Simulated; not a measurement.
Bh XXXVII, 71 electrons, occupied as [Xe] 4f14 5d1 6s2 (not the ground configuration).

Calculated with a radial shooting solver on a logarithmic mesh with Libxc functionals: scalar-relativistic Kohn-Sham, LDA (Slater exchange, Perdew-Wang correlation), spin-polarised, spherical densities, point nucleus; open shells are filled with parallel spins first (spin-orbit coupling, left out, can overturn this in heavy ions).

Energy parts (eV):
part                       energy
total                 -1113598.96
kinetic                1441903.83
electron-nucleus      -2852741.48
Hartree                 312333.21
exchange-correlation    -15094.53

Orbitals (lengths in bohr, moments of r in powers of bohr; r(90%) holds 90 % of the orbital's charge):
| orbital | occ. | eigenvalue (eV) | r(90%) | <r^4> | <1/r> |
|---|---|---|---|---|---|
| 1s up | 1 | -171874.8 | 0.0201 | 8.180e-08 | 169.6 |
| 1s down | 1 | -171874.8 | 0.0201 | 8.180e-08 | 169.6 |
| 2s up | 1 | -35189.41 | 0.0705 | 0.00001029 | 39.93 |
| 2s down | 1 | -35188.98 | 0.0705 | 0.00001029 | 39.93 |
| 2p up | 3 | -27409.10 | 0.0725 | 0.00001161 | 29.46 |
| 2p down | 3 | -27408.70 | 0.0725 | 0.00001161 | 29.46 |
| 3s up | 1 | -10170.86 | 0.171 | 0.0003632 | 14.36 |
| 3s down | 1 | -10170.61 | 0.171 | 0.0003632 | 14.36 |
| 3p up | 3 | -8081.278 | 0.187 | 0.0005086 | 11.52 |
| 3p down | 3 | -8081.016 | 0.187 | 0.0005086 | 11.52 |
| 3d up | 5 | -6719.717 | 0.177 | 0.0004031 | 10.45 |
| 3d down | 5 | -6719.359 | 0.177 | 0.0004031 | 10.45 |
| 4s up | 1 | -3641.800 | 0.352 | 0.006701 | 6.326 |
| 4s down | 1 | -3641.369 | 0.352 | 0.006700 | 6.326 |
| 4p up | 3 | -2958.177 | 0.393 | 0.01029 | 5.249 |
| 4p down | 3 | -2957.739 | 0.393 | 0.01029 | 5.249 |
| 4d up | 5 | -2436.035 | 0.412 | 0.01219 | 4.733 |
| 4d down | 5 | -2435.524 | 0.412 | 0.01217 | 4.734 |
| 4f up | 7 | -1939.107 | 0.402 | 0.01079 | 4.403 |
| 4f down | 7 | -1938.609 | 0.402 | 0.01077 | 4.404 |
| 5s up | 1 | -1681.819 | 0.656 | 0.08230 | 3.140 |
| 5s down | 1 | -1680.071 | 0.655 | 0.08220 | 3.143 |
| 5p up | 3 | -1431.594 | 0.731 | 0.1266 | 2.694 |
| 5p down | 3 | -1429.610 | 0.731 | 0.1266 | 2.695 |
| 5d up | 1 | -1220.332 | 0.790 | 0.1713 | 2.428 |
| 5d down | 0 | -1218.323 | 0.791 | 0.1715 | 2.428 |
| 6s up | 1 | -966.5363 | 1.08 | 0.6212 | 1.843 |
| 6s down | 1 | -965.4116 | 1.08 | 0.6232 | 1.840 |
| 6p up | 0 | -852.1089 | 1.19 | 0.9085 | 1.633 |
| 6p down | 0 | -851.2661 | 1.19 | 0.9115 | 1.631 |
| 7s up | 0 | -629.1827 | 1.61 | 3.169 | 1.220 |
| 7s down | 0 | -628.7623 | 1.61 | 3.176 | 1.219 |

The highest occupied level is 6s down at -965.41 eV. The configuration is held as typed, so some empty levels lie below it. Spin moment in Bohr magnetons: 1. Summed over all electrons, <r^2> = 7.037 bohr^2, which gives a Langevin (diamagnetic) susceptibility term of -5.57 x 10^-6 cm^3/mol. The density falls to 0.001 e/bohr^3 at r = 1.54 bohr.

Timing: the calculation behind this took 0.25 s (wall time) on one thread (processor not recorded).
